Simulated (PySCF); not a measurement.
## ORD: `O1C[C@@H]2[SiH2]OC[C@H]1O2`, C4H8O3Si

Geometry:
```
atom   x (Å)   y (Å)   z (Å)
  C1  -1.479   1.002  -0.023
  O2  -0.301   1.736   0.136
 Si3   1.170   1.243  -0.334
  C4   1.005  -0.656  -0.468
  C5   0.683  -1.331   0.861
  O6  -0.678  -0.993   1.072
  C7  -1.195  -0.506  -0.148
  O8  -0.264  -0.773  -1.144
  H9  -2.107   1.171   0.855
 H10  -2.001   1.340  -0.925
 H11   2.042   1.671   0.748
 H12   1.460   1.713  -1.687
 H13   1.734  -1.200  -1.062
 H14   0.779  -2.423   0.802
 H15   1.277  -0.954   1.696
 H16  -2.131  -1.031  -0.392
```

Computed with PySCF 2.14.0, TDDFT CAM-B3LYP/def2-SVPD circular dichroism and optical rotation, one conformer, gas phase. Geometry: GFN2-xTB.

Stereocentres: C4 S, C7 R.

**Question.** What is the specific rotation at 633, 589.3, 546, 436, 405, 365, 355 nm?

**Answer.** [α] in deg dm⁻¹ (g/mL)⁻¹:
```csv
λ (nm),origin-invariant length gauge,modified velocity gauge,length gauge (centre of mass),isotropic polarisability (au)
633,-58.9,-66.8,-58.6,77.1
589.3,-68.7,-77.9,-68.3,77.3
546,-81.0,-91.9,-80.6,77.6
436,-133.8,-151.7,-133.0,78.9
405,-158.4,-179.6,-157.5,79.4
365,-201.8,-228.9,-200.5,80.4
355,-215.3,-244.4,-214.0,80.7
```

**Question.** And for the mirror image at 589.3 nm?

**Answer.** +68.7 deg dm⁻¹ (g/mL)⁻¹ (origin-invariant length gauge): the same size and the opposite sign.

**Question.** What is the molar rotation [Φ] = [α]·M/100 of the geometry above at 589.3 nm?

**Answer.** With M = 132.19 g/mol, -90.8 deg cm² dmol⁻¹ (origin-invariant length gauge).

The first excitation lies at 6.43 eV (193 nm) with R = +12.2 × 10⁻⁴⁰ esu² cm² (velocity form).

Cost: the PySCF run behind this (16 atoms in its input) took 2.1 min of wall time on one thread of Arm Neoverse V1, with a peak memory of 1 GiB. The host was shared with other jobs, which can slow a run.
